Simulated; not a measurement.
Species: Se32+. Configuration: 1s1.5 2p0.5 (fractional occupations, a model configuration).

All-electron calculation, Dirac Kohn-Sham, revPBE, spin-unpolarised, spherical densities, finite nucleus; open shells fill j = l - 1/2 first; Fermi nuclear charge, rms radius 4.14 fm. Program: a radial shooting solver on a logarithmic mesh with Libxc functionals.

Energy parts (eV):
| part | energy |
|---|---|
| total | -25567.786 |
| kinetic | 26401.020 |
| electron-nucleus | -52369.488 |
| Hartree | 850.662 |
| exchange-correlation | -449.980 |

Orbitals (lengths in bohr, moments of r in powers of bohr; r(max) is where P^2 peaks; r(90%) holds 90 % of the orbital's charge):
orbital  occ.  eigenvalue (eV)     <r^2>   r(max)  r(90%)
1s1/2     1.5        -15329.73  0.002545  0.02861  0.0777
2s1/2       0        -3719.985   0.03668   0.1538   0.271
2p1/2     0.5        -3673.195   0.02654   0.1179   0.239
2p3/2       0        -3616.547   0.02756   0.1206   0.243
3p1/2       0        -1611.304    0.1626   0.3598   0.554
3p3/2       0        -1594.560    0.1663   0.3643   0.559

The highest occupied level is 2p1/2 at -3673.2 eV. The configuration is held as typed, so some empty levels lie below it. The density falls to 0.001 e/bohr^3 at r = 0.50 bohr. The electron density at the nucleus is 2.711e+04 e/bohr^3.

Cost: the calculation behind this needed 0.03 s of wall time on one thread (processor not recorded).
